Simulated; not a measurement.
The numbers below are computed, except where a source is named.
All-electron atom: Ni III in [Ar] 3d8. Code: a radial shooting solver on a logarithmic mesh with Libxc functionals. Model: scalar-relativistic Kohn-Sham, PBE, spin-polarised, spherical densities, finite nucleus; open shells are filled with parallel spins first; Fermi nuclear charge, rms radius 3.7757 fm.

Unscreened Slater integrals over Kohn-Sham orbitals (hartree). They are taken over the spin-up orbitals.

\begin{tabular}{lr}
integral & value \\ \hline
F0(3d,3d) & 0.97166 \\
F2(3d,3d) & 0.44344 \\
F4(3d,3d) & 0.27470 \\
F0(3d,3p) & 1.0556 \\
F2(3d,3p) & 0.49394 \\
G1(3d,3p) & 0.61143 \\
G3(3d,3p) & 0.36943 \\
F0(3d,3s) & 1.0778 \\
G2(3d,3s) & 0.46275 \\
F0(3p,3p) & 1.1626 \\
F2(3p,3p) & 0.58019 \\
F0(3p,3s) & 1.1888 \\
G1(3p,3s) & 0.78657 \\
F0(3s,3s) & 1.2174 \\
\end{tabular}

Derived for the open shells (J is the average intra-shell exchange parameter used in DFT+U). 3d: Racah B = F2/49 - 5 F4/441 = 0.005935 hartree, C = 35 F4/441 = 0.02180 hartree, C/B = 3.67, F4/F2 = 0.619, J = (F2 + F4)/14 = 0.05130 hartree.

Time and hardware: the run behind this took 0.14 s (wall time) on one thread (processor not recorded).
